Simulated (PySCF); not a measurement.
From one molecule to another.

First species: C₇H₇N.
Atom-mapped SMILES: `[H]/[N:1]=[CH:2]/[CH:3]=[C:4]1[CH:5]=[CH:6][CH:7]=[CH:8]1` (hydrogens: H9 on N1; H10 on C2; H11 on C3; H12 on C5; H13 on C6; H14 on C7; H15 on C8)

Cartesian coordinates in Å at the GFN2-xTB level; atoms count from 1:
```
atom  x, y, z in Å
N1    -3.416   -0.144   -0.284
C2    -2.205   -0.491   -0.171
C3    -1.188    0.531   -0.117
C4     0.137    0.306    0.000
C5     0.852   -0.965    0.100
C6     2.165   -0.699    0.202
C7     2.362    0.746    0.174
C8     1.165    1.344    0.055
H9    -4.090   -0.906   -0.317
H10   -1.860   -1.530   -0.110
H11   -1.559    1.546   -0.180
H12    0.388   -1.933    0.091
H13    2.966   -1.412    0.291
H14    3.324    1.220    0.240
H15    0.954    2.395    0.005
```

Second species: C₇H₇N.
Cartesian coordinates in Å at the GFN2-xTB level; atoms count from 1:
```
atom  x, y, z in Å
C1     2.7853    0.1070    0.3997
C2     1.7725   -0.6805    0.0609
C3     0.3883   -0.2246   -0.0072
C4    -0.6329   -1.1083   -0.3690
C5    -1.9346   -0.6450   -0.4249
C6    -2.1848    0.6838   -0.1187
C7    -1.1050    1.4842    0.2288
N8     0.1375    1.0523    0.2838
H9     2.6106    1.1407    0.6429
H10    3.7995   -0.2507    0.4431
H11    1.9323   -1.7222   -0.1858
H12   -0.4018   -2.1376   -0.6007
H13   -2.7422   -1.3081   -0.7024
H14   -3.1849    1.0874   -0.1481
H15   -1.2441    2.5296    0.4757
```

Levels: CAM-B3LYP/def2-SVPD for dipole moment, HOMO energy, LUMO energy, HOMO–LUMO gap, static isotropic polarisability and electronic spatial extent ⟨r²⟩ about the centre of nuclear charge; TDDFT CAM-B3LYP/def2-SVPD for lowest singlet excitation; TDA CAM-B3LYP/def2-SVPD for lowest triplet excitation (Tamm–Dancoff); GFN2-xTB for rotational constant A and rotational constant C. Geometries: GFN2-xTB. Each species is one conformer at its optimised geometry, gas phase, non-relativistic unless stated. Electronic properties by PySCF.

The conformers computed, where there is a choice (atom-mapped SMILES and torsion angles):
- `[H]/[N:1]=[CH:2]/[CH:3]=[C:4]1[CH:5]=[CH:6][CH:7]=[CH:8]1`: N1–C2–C3–C4 180°
- `[CH2:1]=[CH:2][c:3]1[cH:4][cH:5][cH:6][cH:7][n:8]1`: C1–C2–C3–C4 180°

(1) Which has the higher S1 energy?

(2) Which of the two has the higher HOMO energy, and by how much?

(3) Which has the higher static isotropic polarisability?

(4) Which of the two has the higher rotational constant C, and by how much?

(5) Which of the two has the higher rotational constant A, and by how much?

(6) Which has the higher ⟨r²⟩?

(7) Which has the higher T1 energy?

(8) Which of the two has the higher HOMO–LUMO gap, and by how much?

Answers

(1) The second: 4.71 eV against 3.15 eV, a difference of 1.56 eV.

(2) The first: -7.89 eV against -8.02 eV, a difference of 0.13 eV.

(3) The first: 98.5 au against 89.7 au, a difference of 8.8 au.

(4) The second: 1.266 GHz against 1.001 GHz, a difference of 0.265 GHz.

(5) The first: 7.348 GHz against 5.380 GHz, a difference of 1.968 GHz.

(6) The first: 1117 bohr² against 928 bohr², a difference of 189 bohr².

(7) The second: 3.29 eV against 2.15 eV, a difference of 1.14 eV.

(8) The second: 7.72 eV against 6.31 eV, a difference of 1.41 eV.

On the first: The vertical singlet–triplet gap S1 − T1 is 1.00 eV (TDDFT singlet less Tamm–Dancoff triplet; S1: HOMO→LUMO, weight 0.99; T1: HOMO→LUMO, weight 0.92). 1 of the 8 computed singlets lies in the visible range (750 to 380 nm, 1.65 to 3.26 eV), with an oscillator strength of 0.005.

On the second: No computed singlet falls in the visible range (750 to 380 nm, 1.65 to 3.26 eV); S1 lies 1.45 eV above its blue end. In wavenumbers S1 is 38000 cm⁻¹ (1 eV = 8065.54 cm⁻¹).

Of two timed runs behind this (TDDFT CAM-B3LYP/def2-SVPD; inputs of 15 atoms), the shorter needed 44 s of wall time and the longer 72 s, on one thread of Arm Neoverse N1 (where recorded). Some hosts were shared with other jobs.
